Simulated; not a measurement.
Mulliken charges of CH₄BClS, SMILES `SCBCl` from PBE/def2-TZVPP (PBE0-D4/def2-TZVP geometry).

| atom | x (Å) | y (Å) | z (Å) | charge (e) |
| --- | --- | --- | --- | --- |
| S1 | 0.153 | 1.279 | -1.292 | -0.185 |
| C2 | -0.376 | 0.072 | -0.052 | -0.141 |
| B3 | 0.841 | -0.669 | 0.577 | 0.052 |
| Cl4 | 0.546 | -1.878 | 1.801 | -0.107 |
| H5 | -1.066 | 1.727 | -1.632 | 0.100 |
| H6 | -1.045 | -0.676 | -0.492 | 0.125 |
| H7 | -0.939 | 0.557 | 0.753 | 0.125 |
| H8 | 1.978 | -0.469 | 0.281 | 0.031 |

Task: By hand: the dipole of these point charges (1 e Å = 4.8032 D).

Result: Σ q r = (-0.283, 0.063, -0.038) e Å, of length 0.292 e Å = 1.40 D.

Task: How does the dipole of the full density compare? (Best estimate.)

Result: Computed: (-0.295, -0.021, 0.045) e Å, 1.44 D; the point charges give 0.97 times that, at 23° from its direction.

Point charges leave out the atoms' own dipoles, such as those of lone pairs, and Mulliken's split depends on the basis, so the two needn't agree.

Wall times of runs on this molecule (8 atoms): PBE0-D4/def2-TZVPP single point, 5 s; PBE0-D4/def2-TZVP relaxation, 2 min; PBE0-D4/def2-TZVP vibrational analysis, 2.8 min. They ran on 2 threads of Intel Xeon Platinum 8259CL. The hosts were shared, and the program was a development build.
